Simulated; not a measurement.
Results of a calculation; reference values are marked as such.
All-electron atom: the lutetium ion Lu56+ in [He] 2s2 2p5 3s2 3p3 4s1 (not the ground configuration). Code: a radial shooting solver on a logarithmic mesh with Libxc functionals. Model: scalar-relativistic Kohn-Sham, LDA (Slater exchange, Perdew-Wang correlation), spin-polarised, spherical densities, point nucleus; open shells are filled with parallel spins first (spin-orbit coupling, left out, can overturn this in heavy ions).

Normalised radial functions P(r) = r R(r), r in bohr:

r,2p up,3s down,4s down
0.002272,0.0637,0.5668,0.3523
0.002888,0.0952,0.6607,0.4105
0.003642,0.1401,0.7550,0.4689
0.004593,0.2055,0.8465,0.5253
0.005793,0.2997,0.9250,0.5733
0.007364,0.4392,0.9765,0.6039
0.009287,0.6283,0.9762,0.6018
0.01171,0.8857,0.9008,0.5521
0.01489,1.2377,0.7144,0.4321
0.01878,1.6664,0.4061,0.2355
0.02368,2.1710,-0.0322,-0.0416
0.02986,2.7125,-0.5671,-0.3755
0.03796,3.2292,-1.1247,-0.7137
0.04788,3.5693,-1.5042,-0.9217
0.06038,3.6249,-1.5227,-0.8754
0.07614,3.3102,-1.0145,-0.4736
0.0968,2.6183,0.0630,0.2725
0.1221,1.7599,1.3474,1.0227
0.154,0.9580,2.3464,1.3102
0.1942,0.3999,2.5928,0.7422
0.2468,0.1139,2.0127,-0.5857
0.3113,0.0220,1.1106,-1.7557
0.3925,0.0025,0.4138,-1.9896
0.499,0.0001,0.0907,-1.2974
0.6293,0.0000,0.0116,-0.5107
0.7936,0.0000,0.0007,-0.1128
1.001,0.0000,0.0000,-0.0125

2p up: eigenvalue -13854.6 eV, 0 radial nodes, <r> = 0.0715 bohr, 90 % of the charge inside 0.116 bohr. 3s down: eigenvalue -5992.5 eV, 2 radial nodes at r = 0.0233, 0.0957 bohr, <r> = 0.194 bohr, 90 % of the charge inside 0.282 bohr. 4s down (empty): eigenvalue -3167.5 eV, 3 radial nodes at r = 0.0230, 0.0894, 0.224 bohr, <r> = 0.363 bohr, 90 % of the charge inside 0.511 bohr.

Run time: the calculation behind this needed 0.11 s on one thread (processor not recorded).
